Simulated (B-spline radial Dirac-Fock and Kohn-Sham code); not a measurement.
**Total and shell-resolved photoionisation of Th⁺**

System: thorium as Th⁺, [Rn] 6d1 7s2.

Input of the calculation (task.json; shells as n, l, electrons):

```json
{"items": [{
  "Z": 90,
  "q": 1,
  "cfg": [[1, 0, 2], [2, 0, 2], [2, 1, 6], [3, 0, 2], [3, 1, 6], [3, 2, 10], [4, 0, 2], [4, 1, 6], [4, 2, 10], [4, 3, 14], [5, 0, 2], [5, 1, 6], [5, 2, 10], [6, 0, 2], [6, 1, 6], [6, 2, 1], [7, 0, 2]],
  "A": 232,
  "rrms": 5.7848,
  "do": ["binding", "quiet", "photo", "scan"],
  "hv": [49.3, 60, 63.3, 104.0, 200, 348.0, 887.0, 1000, 1690.0, 2000, 7810.0, 9251.7, 12000, 15000, 80000, 91000.0]
}]}
```

Command: `python xray_run.py task.json out`

These are calculated numbers from a B-spline atomic structure program; the model is a relativistic central-field model (Hartree-Slater potential of the initial state, Latter tail, multipole expansion of the photon field, Dirac-Fock thresholds).

Computed thresholds (eV): K 109659.3, L1 20494.8, L2 19709.7, L3 16317.2, M1 5208.6, M2 4854.8, M3 4070.7, M4 3510.1, M5 3351.5, N1 1353.3, N2 1194.6, N3 990.7, N4 736.0, N5 698.3, N6 361.8, N7 352.6, O1 315.4, O2 252.7, O3 206.4, O4 111.3, O5 104.4, P1 61.77, P2 41.37, P3 33.07, P4 12.49, P5 12.08, Q1 11.32.

| photon energy (eV) | total (b) | K (%) | L (%) | M (%) | N (%) | O (%) | P (%) | Q (%) |
| --- | --- | --- | --- | --- | --- | --- | --- | --- |
| 49.3 | 4.365e+06 | – | – | – | – | – | 98.9 | 1.1 |
| 60 | 2.440e+06 | – | – | – | – | – | 98.6 | 1.4 |
| 63.3 | 2.232e+06 | – | – | – | – | – | 98.6 | 1.4 |
| 104 | 562600 | – | – | – | – | – | 97.7 | 2.3 |
| 200 | 633600 | – | – | – | – | 74.5 | 24.4 | 1.1 |
| 348 | 590100 | – | – | – | – | 87.4 | 12.1 | 0.5 |
| 887 | 2.918e+06 | – | – | – | 91.0 | 8.3 | 0.7 | 0.0 |
| 1000 | 2.543e+06 | – | – | – | 91.1 | 8.2 | 0.7 | 0.0 |
| 1690 | 959400 | – | – | – | 88.9 | 10.2 | 0.8 | 0.0 |
| 2000 | 673400 | – | – | – | 88.1 | 10.9 | 0.9 | 0.0 |
| 7810 | 118300 | – | – | 76.1 | 19.6 | 3.8 | 0.4 | 0.0 |
| 9251.7 | 77290 | – | – | 75.9 | 19.6 | 3.9 | 0.5 | 0.0 |
| 12000 | 39770 | – | – | 75.8 | 19.6 | 4.1 | 0.5 | 0.0 |
| 15000 | 22310 | – | – | 75.6 | 19.6 | 4.2 | 0.6 | 0.0 |
| 80000 | 1051 | – | 75.5 | 18.3 | 4.8 | 1.1 | 0.2 | 0.0 |
| 91000 | 741.0 | – | 75.5 | 18.3 | 4.8 | 1.2 | 0.2 | 0.0 |
